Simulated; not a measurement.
Geometry (Å), basis def2-TZVP:
```xyz
5

Cu    -0.03571    -0.22168     0.14646
Cl     0.11241     1.51136    -1.00962
O     -0.16109    -1.85684     1.23845
H      0.15219    -1.77130     2.14737
H      0.26120    -2.63852     0.86130
```

Output of a run of the program:

```
Functional definition: SVWN5
integrals: 0.05 GiB planned
948 factors; their error is unknown
mean field: 0.33 GiB planned
mean field evaluation 1: about -59109.8763 eV, gradient 7.0e1 eV
mean field evaluation 2: about -58932.6903 eV, gradient 4.1e2 eV
mean field evaluation 4: about -59116.4249 eV, gradient 2.0e1 eV
mean field evaluation 8: about -59116.7328 eV, gradient 1.8e-1 eV
mean field evaluation 16: about -59116.6951 eV, gradient 1.5e-4 eV
mean field -59116.69508848 eV, -2172.4984737665 hartree, gradient 2.7e-5 eV, S^2 0.000000; 0 other end points of the search recorded, 0 dependent functions left out
the calculation of the forces begins
reference -59116.69512934 eV, -2172.4984752681 hartree; 28, 28 occupied and 97, 97 virtual orbitals, 948 factors
relax step   1: F+E_penalty+E_count = -59116.69508848 eV  Δ(F+E_penalty+E_count) = +0.000e0 eV  max|allowed force component| = 8.826e-1 eV/Å  Δτ_max = 0.0000 Å  (30 SCF iters, accepted)
these checks for a lower state are left out or cut short: starts, cluster_reference, orbital_swaps, neighbouring_geometries, increment
integrals: 0.05 GiB planned
948 factors; their error is unknown
mean field: 0.34 GiB planned
mean field -59116.75695526 eV, -2172.5007473287 hartree, gradient 1.6e-5 eV, S^2 0.000000; 0 other end points of the search recorded, 0 dependent functions left out
the calculation of the forces begins
reference -59116.75699639 eV, -2172.5007488403 hartree; 28, 28 occupied and 97, 97 virtual orbitals, 948 factors
relax step   2: F+E_penalty+E_count = -59116.75695526 eV  Δ(F+E_penalty+E_count) = -6.187e-2 eV  max|allowed force component| = 4.816e-1 eV/Å  Δτ_max = 0.0633 Å  (31 SCF iters, accepted)
these checks for a lower state are left out or cut short: starts, cluster_reference, orbital_swaps, neighbouring_geometries, increment
integrals: 0.05 GiB planned
948 factors; their error is unknown
mean field: 0.34 GiB planned
mean field evaluation 32: about -59116.7780 eV, gradient 8.3e-5 eV
mean field -59116.77802385 eV, -2172.5015215852 hartree, gradient 9.6e-6 eV, S^2 0.000000; 0 other end points of the search recorded, 0 dependent functions left out
the calculation of the forces begins
reference -59116.77806515 eV, -2172.5015231027 hartree; 28, 28 occupied and 97, 97 virtual orbitals, 948 factors
relax step   3: F+E_penalty+E_count = -59116.77802385 eV  Δ(F+E_penalty+E_count) = -2.107e-2 eV  max|allowed force component| = 1.147e-1 eV/Å  Δτ_max = 0.0699 Å  (32 SCF iters, accepted)
these checks for a lower state are left out or cut short: starts, cluster_reference, orbital_swaps, neighbouring_geometries, increment
integrals: 0.05 GiB planned
948 factors; their error is unknown
mean field: 0.34 GiB planned
mean field -59116.77913839 eV, -2172.5015625439 hartree, gradient 9.6e-6 eV, S^2 0.000000; 0 other end points of the search recorded, 0 dependent functions left out
the calculation of the forces begins
reference -59116.77917967 eV, -2172.5015640606 hartree; 28, 28 occupied and 97, 97 virtual orbitals, 948 factors
relax step   4: F+E_penalty+E_count = -59116.77913839 eV  Δ(F+E_penalty+E_count) = -1.115e-3 eV  max|allowed force component| = 1.166e-2 eV/Å  Δτ_max = 0.0131 Å  (33 SCF iters, accepted)
these checks for a lower state are left out or cut short: starts, cluster_reference, orbital_swaps, neighbouring_geometries, increment
integrals: 0.05 GiB planned
948 factors; their error is unknown
mean field: 0.34 GiB planned
mean field -59116.77912054 eV, -2172.5015618879 hartree, gradient 9.7e-6 eV, S^2 0.000000; 0 other end points of the search recorded, 0 dependent functions left out
the calculation of the forces begins
reference -59116.77916179 eV, -2172.5015634038 hartree; 28, 28 occupied and 97, 97 virtual orbitals, 948 factors
relax step   5: F+E_penalty+E_count = -59116.77912054 eV  Δ(F+E_penalty+E_count) = +1.785e-5 eV  max|allowed force component| = 2.326e-2 eV/Å  Δτ_max = 0.0069 Å  (33 SCF iters, rejected (line search))
these checks for a lower state are left out or cut short: starts, cluster_reference, orbital_swaps, neighbouring_geometries, increment
integrals: 0.05 GiB planned
948 factors; their error is unknown
mean field: 0.34 GiB planned
mean field -59116.77917495 eV, -2172.5015638871 hartree, gradient 9.7e-6 eV, S^2 0.000000; 0 other end points of the search recorded, 0 dependent functions left out
the calculation of the forces begins
reference -59116.77921621 eV, -2172.5015654035 hartree; 28, 28 occupied and 97, 97 virtual orbitals, 948 factors
relax step   6: F+E_penalty+E_count = -59116.77917495 eV  Δ(F+E_penalty+E_count) = -3.655e-5 eV  max|allowed force component| = 9.197e-3 eV/Å  Δτ_max = 0.0024 Å  (33 SCF iters, accepted)
these checks for a lower state are left out or cut short: starts, cluster_reference, orbital_swaps, neighbouring_geometries, increment
integrals: 0.05 GiB planned
948 factors; their error is unknown
mean field: 0.34 GiB planned
mean field evaluation 64: about -59116.7792 eV, gradient 5.0e-5 eV
mean field -59116.77919203 eV, -2172.5015645151 hartree, gradient 9.7e-6 eV, S^2 0.000000; 0 other end points of the search recorded, 0 dependent functions left out
the calculation of the forces begins
reference -59116.77923329 eV, -2172.5015660313 hartree; 28, 28 occupied and 97, 97 virtual orbitals, 948 factors
relax step   7: F+E_penalty+E_count = -59116.77919203 eV  Δ(F+E_penalty+E_count) = -1.709e-5 eV  max|allowed force component| = 3.682e-3 eV/Å  Δτ_max = 0.0031 Å  (34 SCF iters, accepted)
these checks for a lower state are left out or cut short: starts, cluster_reference, orbital_swaps, neighbouring_geometries, increment
integrals: 0.05 GiB planned
948 factors; their error is unknown
mean field: 0.34 GiB planned
mean field -59116.77919363 eV, -2172.5015645737 hartree, gradient 9.7e-6 eV, S^2 0.000000; 0 other end points of the search recorded, 0 dependent functions left out
the calculation of the forces begins
reference -59116.77923488 eV, -2172.5015660898 hartree; 28, 28 occupied and 97, 97 virtual orbitals, 948 factors
relax step   8: F+E_penalty+E_count = -59116.77919363 eV  Δ(F+E_penalty+E_count) = -1.593e-6 eV  max|allowed force component| = 3.128e-4 eV/Å  Δτ_max = 0.0005 Å  (34 SCF iters, accepted)
integrals: 0.05 GiB planned
948 factors; their error is unknown
mean field: 0.34 GiB planned
mean field evaluation 96: about -59116.7792 eV, gradient 8.1e-3 eV
mean field -59116.77919363 eV, -2172.5015645737 hartree, gradient 9.7e-6 eV, S^2 0.000000; 1 other end points of the search recorded, 0 dependent functions left out
the calculation of the forces begins
reference -59116.77923488 eV, -2172.5015660898 hartree; 28, 28 occupied and 97, 97 virtual orbitals, 948 factors
Total energy: -59116.77923488 eV, -2172.5015660898 hartree
Atom 0 at    -0.037818    -0.266877     0.176755 Å, force     0.000059     0.000313    -0.000206 eV/Å
Atom 1 at     0.118227     1.409934    -0.940727 Å, force    -0.000026    -0.000141     0.000093 eV/Å
Atom 2 at    -0.188446    -1.825119     1.214743 Å, force    -0.000281     0.000017    -0.000036 eV/Å
Atom 3 at     0.163246    -1.707724     2.118710 Å, force     0.000140    -0.000217    -0.000107 eV/Å
Atom 4 at     0.273796    -2.587189     0.814487 Å, force     0.000109     0.000028     0.000255 eV/Å
Dipole moment:     0.186827    -1.330675     0.913138 e Å
```

**Question.** Write an input that produces this run.

**Answer.** Several could match; the one computed here: 
Input:
```yaml
crystal:
  periodic: [false, false, false]
  atoms:
    - {symbol: Cu, position_ang: [-0.03571283, -0.22167885, 0.14645567]}
    - {symbol: Cl, position_ang: [0.11241081, 1.51136477, -1.00961733]}
    - {symbol: O, position_ang: [-0.16108842, -1.85683623, 1.23845008]}
    - {symbol: H, position_ang: [0.15219239, -1.77130001, 2.14737479]}
    - {symbol: H, position_ang: [0.26120321, -2.63852454, 0.86130475]}
basis:
  gaussian:
    orbitals: def2-TZVP
hamiltonian:
  xc: {name: SVWN5}
relax: {f_tol: 0.003, max_steps: 100}
```
